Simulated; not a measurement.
Q: Charge is removed step by step from the 5p (averaged over the sub-levels emptied) level of neutral terbium, starting from [Xe] 4f9 6s2. All-electron calculation, Dirac Kohn-Sham, PBE, spin-unpolarised, spherical densities, finite nucleus; open shells are shared between the two j in proportion to 2j + 1; Fermi nuclear charge, rms radius 5.06 fm. Program: a radial shooting solver on a logarithmic mesh with Libxc functionals. At the starting occupation the eigenvalue is -25.007 eV. Estimate the energy to remove one whole electron from this level, the eigenvalue at the end, and how far E(n) bends from a straight line.

A: Delta-SCF 30.225 eV; final eigenvalue -35.730 eV; the deviation from the straight line is -1.344 eV at 0.5 electron removed, the largest on the grid computed. Slater's transition state (half an electron removed) gives 30.154 eV. Integrating minus the eigenvalue over the occupation (Janak's theorem) gives 30.225 eV. The mean slope of the eigenvalue, de/dn, is 10.7 eV per electron.

Timing: 5 timed runs behind this needed 0.15 to 0.16 s of wall time each (median 0.16 s), on one thread (processor not recorded).
